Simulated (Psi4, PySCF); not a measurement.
Here is a job for PySCF.
```python
from pyscf import gto, scf, dft

mol = gto.M(
    atom='''
C     0.00522404   -0.65803470    0.81160491
C     0.00258559    0.67078963    0.80110802
C    -0.00181609   -0.78077129   -0.68679068
C    -0.00489486    0.76981077   -0.69903932
H     0.01043100   -1.40624811    1.58354624
H     0.00479724    1.43111936    1.56113280
H    -0.89062366   -1.24422161   -1.11243761
H     0.88461218   -1.24076490   -1.12106160
H     0.87971347    1.22640274   -1.14055069
H    -0.89552237    1.22294603   -1.13192670
''',
    basis='6-31g*',
    verbose=3,
)

mf = dft.RKS(mol)
mf.xc = 'r2scan'
mf.grids.atom_grid = (99, 590)
mf.grids.prune = None
mf.kernel()
```

Q: Write the same job for Psi4.

A: This is not unique; one that fits is 
```
memory 2 GB

molecule mol {
0 1
  C     0.005224   -0.658035    0.811605
  C     0.002586    0.670790    0.801108
  C    -0.001816   -0.780771   -0.686791
  C    -0.004895    0.769811   -0.699039
  H     0.010431   -1.406248    1.583546
  H     0.004797    1.431119    1.561133
  H    -0.890624   -1.244222   -1.112438
  H     0.884612   -1.240765   -1.121062
  H     0.879713    1.226403   -1.140551
  H    -0.895522    1.222946   -1.131927
}

set basis 6-31g*
set reference rks
set scf_type pk
set puream true
set d_convergence 1e-8
set dft_radial_points 99
set dft_spherical_points 590

energy('r2scan')
print_variables()
```

Both were run: PySCF gave -155.862139 Eh and Psi4 -155.862130 Eh, 0.008 mEh apart.
